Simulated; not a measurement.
Reactions of CH7OPSi, SMILES `C[SiH2]OP`.

Isolated molecules relaxed with PBE0-D4/def2-TZVP; ΔE leaves out vibrations. CCSD(T)/CBS is the MP2 limit (def2-TZVPP, def2-QZVPP) plus CCSD(T) − MP2 in def2-TZVPP, frozen cores. This one scheme is used for every species. DFT in def2-TZVPP. B3LYP here is the variant with VWN-RPA as its local correlation; programs differ in this. Elements past krypton have def2 core potentials. For Hf, Te outer-core shells are correlated without core-valence functions, which leaves a few kJ/mol of doubt a bond. Scalar relativity is left out up to krypton. One conformer a species, not always the lowest.

```csv
reaction,B3LYP-D4 (eV),PBE-D4 (eV),ωB97M-V (eV)
`C[SiH2]OP` + `[SiH3]BO[SiH3]` → `C[SiH2]OB[SiH3]` + `[SiH3]OP`,0.01,0.01,0.00
`C[SiH2]OP` + `[NH2][ZnH]` → `P[NH][ZnH]` + `C[SiH2]O`,0.06,0.01,0.05
`C[SiH2]OP` + H–F → `F[SiH2]OP` + CH₄,-1.63,-1.48,-1.60
`C[SiH2]OP` + H₂Te → `P[TeH]` + `C[SiH2]O`,-0.40,-0.55,-0.39
`C[SiH2]OP` + NH₃ → `N[SiH2]OP` + CH₄,-0.73,-0.66,-0.71
`C[SiH2]OP` + `[NH2][Hf]([OH])([OH])[OH]` → `N[SiH2]OP` + `[CH3][Hf]([OH])([OH])[OH]`,0.33,0.34,0.30
`C[SiH2]OP` + H₂ → PH₃ + `C[SiH2]O`,-0.28,-0.35,-0.31
`C[SiH2]OP` + `O[SiH2]O` → `O[SiH2]OP` + `C[SiH2]O`,0.05,0.05,0.05
```

(1) Give the CCSD(T)/CBS values in the same order. (An estimate is asked.)

Largest T1 diagnostic: 0.016, for `[NH2][ZnH]`.

Results:

(1) Computed: 0.01, 0.04, -1.57, -0.47, -0.70, 0.31, -0.32, 0.05 eV.

Wall-clock times of runs on species here (2 to 14 atoms): PBE-D4/def2-TZVPP single point (20 runs), 0.1 to 4.2 s each; PBE0-D4/def2-TZVP vibrational analysis (19 runs), 0.15 s to 3.1 min each. They ran on 2 to 4 threads of various AMD EPYC, Arm Neoverse and Intel Xeon processors (where recorded). Some hosts were shared, and the program was a development build.
